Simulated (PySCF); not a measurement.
An unknown shows these calculated signals:

1H NMR (500 MHz, computed): δ 4.87 (s, 3H), 4.58 (s, 6H), 2.50 (s, 3H), 1.58 (m, 2H), 0.39 (br s, 1H).

13C{1H} NMR (computed): δ 28.5 (CH3).

All values are calculated (PySCF 2.14): structure optimised with PBE0-D3(BJ)/def2-SVP, CAM-B3LYP/pcSseg-1 with gauge-including orbitals. Fast rotation and ring inversion assumed for equivalent nuclei, no solvent, non-relativistic Hamiltonian, single conformer.

δ = σ(ref) − σ, references computed at the same level: 1H, 13C against TMS.

Problem. Which of these does the molecule contain: a C≡C triple bond, an N-methyl group, a Si–H bond, a vinyl group CH=CH2, a three-membered ring, an NH or NH2 group?

Solution. 
- A C≡C triple bond: no.
- An N-methyl group: yes (δC 28.5; δH 2.50 (s)).
- A Si–H bond: yes (δH 4.87 (s)).
- A vinyl group CH=CH2: no.
- A three-membered ring: no.
- An NH or NH2 group: yes (δH 0.39 (br s)).

The data belong to `[SiH3]N([Si@@](NC)(P)O[SiH3])[SiH3]`, CH₁₅N₂OPSi₄; they needn't prove each group on their own.

Carbon signals by region: 1 below 50 ppm.

The OH or NH signal is concentration- and solvent-dependent in practice; the value given is the gas-phase one. Splittings by 31P in the carbon and heteronuclear signals aren't shown, as no couplings were computed. Shifts are as computed, not scaled to solution data. Of 1211 compounds with measured shifts, 218 miss one by over three times the rms of a fit or turn the order of signals round; such compounds aren't used in these exercises. No couplings were computed; multiplicities are counted from neighbouring protons, with m where these are inequivalent, close in shift, in a saturated or five-membered ring or joined by F or P, and br s for small geminal =CH2 splittings.

Run time: the CAM-B3LYP/pcSseg-1 NMR shielding run behind this (24 atoms in its input) took 2.2 min on one thread of Intel Xeon Platinum 8488C, with a peak memory of 1.8 GiB. The host was shared with other jobs.
